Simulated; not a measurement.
PBE against CCSD(T) for [CaCl]+. Each level is taken at its own relaxed geometries (where no basis is named, def2-TZVP; correlated levels with the program's default frozen cores; DFT functionals carry a dispersion term only where D3 is named; B3LYP without a tag has the VWN-RPA local term).

The structure compared is the lowest at CCSD(T) among those that both levels reach and that pass the checks made (modes over 15 cm⁻¹, clear bonding, no singlet with degenerate open orbitals and, where defined, T1 under 0.022 for singlets or 0.03 for open shells and <S²> within 0.1 of the pure value). Its geometry at CCSD(T):

```xyz
2

Ca    -0.6808    -0.6942    -0.6693
Cl     0.6808     0.6942     0.6693
```
Charge +1, spin multiplicity 1.

```json
[
 {"quantity": "mean Cl–Ca bond of the singlet (Å)", "B3LYP/6-31G*": "2.336", "HF/6-31G*": "2.396", "PBE": "?", "r2SCANh": "2.322", "B3LYP (VWN5)": "2.332", "CAM-B3LYP": "2.325", "MP2": "2.355", "CCSD(T)": "2.361"},
 {"quantity": "highest mode of the singlet (cm⁻¹)", "B3LYP/6-31G*": "438", "HF/6-31G*": "424", "PBE": "?", "r2SCANh": "454", "B3LYP (VWN5)": "445", "CAM-B3LYP": "453", "MP2": "444", "CCSD(T)": "441"}
]
```

**Question.** Estimate the withheld PBE values from the levels shown.

**Answer.** 
- mean Cl–Ca bond of the singlet (Å), PBE: 2.318
- highest mode of the singlet (cm⁻¹), PBE: 446

PBE − CCSD(T): mean Cl–Ca bond of the singlet (Å) -0.043; highest mode of the singlet (cm⁻¹) +6.

Singlets are restricted at MP2, CCSD(T). Singlets are unrestricted at B3LYP/6-31G*, HF/6-31G*, PBE, r2SCANh, B3LYP (VWN5), CAM-B3LYP. CCSD(T) started from a stationary point reached with r2SCANh/def2-TZVP; MP2 started from a stationary point reached with r2SCANh/def2-TZVP. Multiplicity 3 is left out (a loose contact at CCSD(T)). 

CCSD(T) is a level with limits of its own, so these are differences from it and not errors. Atoms up to krypton are treated without relativity. Differences are taken before rounding.
MP2, CCSD(T): Frozen core orbitals: 10, fewer than the noble-gas cores hold.
Bonds are judged by distance (1.2 times the sum of covalent radii, 1.32 for bridging hydrogen, 1.5 where pieces are held stiffly; atoms across a flat four-ring of two O, N, S or halogen bridges, and doubly bridged s-block atoms, are not joined).
